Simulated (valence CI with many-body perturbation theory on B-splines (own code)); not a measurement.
**E1 line list for No21+**

Computed by relativistic CI+MBPT: three valence electrons over a frozen Dirac-Fock core [Xe] 4f14 5d10, a basis of 7 s, 7 p, 7 d, 7 f, 4 g, 2 h functions for each j, with the one-electron correlation potential Σ1, the two-electron term Σ2, the three-electron term Σ3, Breit, model QED; selected CI, second order for the rest, scaled by the run's own slope (own B-spline code, finite nucleus).

No measured levels were compared; by estimate terms of the open shell hold to a few per cent of their energy, and close levels can change places; configurations with another count of f electrons can be misplaced by thousands of cm⁻¹. Excitations out of the core, of the other parity, are not computed and may begin above about 123 eV (a cautious bound); beyond it only levels of the ground parity were kept, without lifetimes.

Lines 101 to 150 of 494 in falling wavelength, among levels below 989300 cm⁻¹, chosen from the strongest by gf and those to the six lowest levels. Wavelengths and rates use the calculated energies, so an error of 3000 cm⁻¹ moves a line at 329.3 Å by 0.99 % and its rate by three times that or more. Electric multipoles are in the length gauge, E1 and E2 with the static RPA response of the core. Weak lines are less certain than strong ones. Lines between different terms over intervals too small for the method are left out, as are lines whose strength nearly cancels. The highest levels of a list are the least certain.

Levels are named by their leading jj configuration (3d3/2^4 stands for four electrons in 3d with j = 3/2), which in mixed levels can hold well under half, so a name can repeat and another be missing. Letters in brackets count levels of one name in rising energy.

```tsv
λ vac (Å)	Upper	Lower	A (s⁻¹)	S (a.u.) with core polarisation	S without
329.3	(5f5/2 5f7/2 6p1/2) J=7/2 [b]	(5f5/2 5f7/2 6s) J=9/2 [a]	2.62e+09	3.69e-01	5.45e-01
328.1	(5f5/2 6p1/2^2) J=5/2	(5f5/2 6s 6p1/2) J=3/2	5.13e+09	5.37e-01	7.95e-01
327.8	(5f7/2 6p1/2^2) J=7/2	(5f7/2 6s 6p1/2) J=7/2 [b]	8.49e+09	1.18e+00	1.75e+00
327.8	(5f5/2 6p1/2 6p3/2) J=9/2	(5f5/2 6s 6p3/2) J=9/2	5.01e+09	8.70e-01	1.29e+00
327.7	(5f7/2 6p1/2 6p3/2) J=7/2 [a]	(5f7/2 6s 6p3/2) J=7/2 [a]	2.64e+09	3.67e-01	5.47e-01
327.3	(5f7/2 6p1/2 6p3/2) J=5/2 [a]	(5f7/2 6s 6p3/2) J=7/2 [a]	6.15e+09	6.39e-01	9.54e-01
327.1	(5f5/2 5f7/2 6p1/2) J=3/2 [b]	(5f5/2 5f7/2 6s) J=3/2 [a]	1.71e+09	1.18e-01	1.75e-01
326.4	(6s 6p1/2 6p3/2) J=3/2 [b]	(6s^2 6p3/2) J=3/2	5.13e+09	3.53e-01	5.23e-01
325.9	(5f7/2 6p1/2 6p3/2) J=9/2 [a]	(5f7/2 6s 6p3/2) J=11/2	7.54e+09	1.29e+00	1.92e+00
325.8	(5f7/2 6p1/2^2) J=7/2	(5f7/2 6s 6p1/2) J=5/2	5.24e+09	7.16e-01	1.06e+00
325.7	(6s 6p1/2 6p3/2) J=1/2	(6s^2 6p3/2) J=3/2	5.97e+09	2.04e-01	3.07e-01
325.3	(5f7/2^2 6p1/2) J=11/2	(5f5/2 5f7/2 6s) J=11/2 [b]	5.80e+08	1.18e-01	1.75e-01
323.9	(5f5/2 6p1/2 6p3/2) J=5/2 [b]	(5f5/2 6s 6p3/2) J=3/2 [a]	2.76e+09	2.78e-01	4.13e-01
323.7	(5f7/2 6p1/2 6p3/2) J=7/2 [b]	(5f7/2 6s 6p3/2) J=9/2 [a]	1.62e+09	2.17e-01	3.24e-01
323.7	(5f5/2 6p1/2 6p3/2) J=3/2 [a]	(5f5/2 6s 6p3/2) J=5/2 [a]	2.61e+09	1.75e-01	2.61e-01
323.6	(5f5/2 5f7/2 6p1/2) J=7/2 [a]	(5f5/2^2 6s) J=5/2	4.69e+08	6.28e-02	9.26e-02
322.4	(5f5/2 6p1/2 6p3/2) J=7/2 [b]	(5f5/2 6s 6p3/2) J=9/2	7.73e+09	1.02e+00	1.53e+00
322.0	(5f5/2 6p1/2^2) J=5/2	(5f5/2 6s 6p1/2) J=7/2	1.09e+10	1.07e+00	1.59e+00
321.8	(5f7/2 6p1/2 6p3/2) J=9/2 [b]	(5f7/2 6s 6p3/2) J=9/2 [a]	3.58e+09	5.89e-01	8.79e-01
321.1	(5f7/2 6p1/2 6p3/2) J=7/2 [b]	(5f7/2 6s 6p3/2) J=7/2 [a]	1.58e+09	2.07e-01	3.10e-01
320.9	(5f7/2 6p1/2^2) J=7/2	(5f7/2 6s 6p1/2) J=9/2	1.09e+10	1.42e+00	2.12e+00
320.5	(5f5/2 5f7/2 6p1/2) J=13/2	(5f5/2 5f7/2 6s) J=11/2 [a]	4.74e+08	1.08e-01	1.58e-01
319.8	(5f5/2 5f7/2 6p1/2) J=5/2 [a]	(5f5/2^2 6s) J=5/2	2.02e+08	1.95e-02	2.87e-02
319.7	(5f5/2 6p1/2 6p3/2) J=3/2 [b]	(5f5/2 6s 6p3/2) J=1/2	3.22e+09	2.08e-01	3.09e-01
319.6	(5f7/2 6p1/2 6p3/2) J=3/2	(5f7/2 6s 6p3/2) J=5/2 [a]	2.59e+09	1.67e-01	2.47e-01
319.3	(5f7/2 6p1/2 6p3/2) J=9/2 [b]	(5f7/2 6s 6p3/2) J=7/2 [a]	1.53e+09	2.46e-01	3.62e-01
317.7	(5f7/2 6p1/2 6p3/2) J=9/2 [b]	(5f7/2 6s 6p3/2) J=11/2	7.07e+08	1.12e-01	1.66e-01
317.1	(5f7/2 6p1/2 6p3/2) J=7/2 [b]	(5f5/2 6s 6p3/2) J=5/2 [b]	1.19e+09	1.49e-01	2.23e-01
316.9	(5f5/2 5f7/2 6p1/2) J=11/2 [a]	(5f5/2^2 6s) J=9/2	8.49e+08	1.60e-01	2.35e-01
316.5	(5f5/2 5f7/2 6p1/2) J=9/2 [a]	(5f5/2^2 6s) J=9/2	2.32e+08	3.63e-02	5.38e-02
316.3	(5f5/2 6p1/2 6p3/2) J=9/2	(5f5/2 6s 6p3/2) J=7/2 [a]	1.07e+09	1.67e-01	2.46e-01
316.2	(5f7/2 6p1/2 6p3/2) J=5/2 [b]	(5f5/2 6s 6p3/2) J=3/2 [b]	1.89e+09	1.77e-01	2.63e-01
316.2	(5f5/2 6p1/2 6p3/2) J=5/2 [b]	(5f5/2 6s 6p3/2) J=7/2 [a]	3.34e+09	3.13e-01	4.66e-01
315.4	(5f7/2 6s 6p1/2) J=5/2	(5f5/2 6s^2) J=5/2	2.28e+08	2.11e-02	3.17e-02
314.9	(5f7/2 6p1/2 6p3/2) J=11/2	(5f7/2 6s 6p3/2) J=11/2	6.03e+09	1.11e+00	1.66e+00
313.5	(5f7/2 6s 6p1/2) J=7/2 [b]	(5f5/2 6s^2) J=5/2	2.18e+08	2.65e-02	3.93e-02
313.3	(5f5/2 5f7/2 6p1/2) J=7/2 [a]	(5f5/2^2 6s) J=9/2	5.66e+07	6.87e-03	1.02e-02
310.8	(5f5/2 5f7/2 6p1/2) J=7/2 [b]	(5f5/2^2 6s) J=5/2	4.89e+08	5.79e-02	8.50e-02
309.0	(5f5/2 6p1/2 6p3/2) J=3/2 [b]	(5f5/2 6s 6p3/2) J=5/2 [a]	3.15e+09	1.84e-01	2.72e-01
308.4	(5f5/2 6p1/2 6p3/2) J=1/2	(5f5/2 6s 6p3/2) J=3/2 [a]	4.90e+09	1.42e-01	2.10e-01
304.9	(5f5/2 5f7/2 6p1/2) J=3/2 [a]	(5f5/2^2 6s) J=5/2	1.23e+08	6.90e-03	1.03e-02
304.7	(5f5/2 5f7/2 6p1/2) J=9/2 [b]	(5f5/2^2 6s) J=9/2	2.03e+08	2.84e-02	4.19e-02
303.9	(5f5/2 6p1/2^2) J=5/2	(5f5/2 6s 6p1/2) J=5/2 [a]	1.26e+09	1.04e-01	1.55e-01
303.1	(5f7/2 6p1/2^2) J=7/2	(5f7/2 6s 6p1/2) J=7/2 [a]	1.21e+09	1.33e-01	1.97e-01
298.1	(5f5/2 5f7/2 6p1/2) J=9/2 [b]	(5f5/2^2 6s) J=7/2	8.65e+07	1.13e-02	1.66e-02
294.0	(5f5/2 5f7/2 6p1/2) J=11/2 [b]	(5f5/2^2 6s) J=9/2	3.17e+07	4.77e-03	6.94e-03
292.7	(5f5/2 5f7/2 6p1/2) J=5/2 [b]	(5f5/2^2 6s) J=3/2	1.31e+08	9.70e-03	1.42e-02
247.8	(5f7/2 6s 6d3/2) J=7/2 [a]	(5f7/2 6s 6p3/2) J=5/2 [b]	2.40e+09	1.45e-01	1.92e-01
246.0	(5f5/2 6s 6d3/2) J=5/2 [a]	(5f5/2 6s 6p3/2) J=3/2 [b]	1.87e+09	8.27e-02	1.10e-01
245.4	(5f5/2 6s 6d3/2) J=7/2 [a]	(5f5/2 6s 6p3/2) J=7/2 [b]	4.22e+09	2.46e-01	3.30e-01
```

The run behind this took 2.7 min of wall time on one thread of Intel Xeon at 2.3 GHz. The host was shared with other jobs.
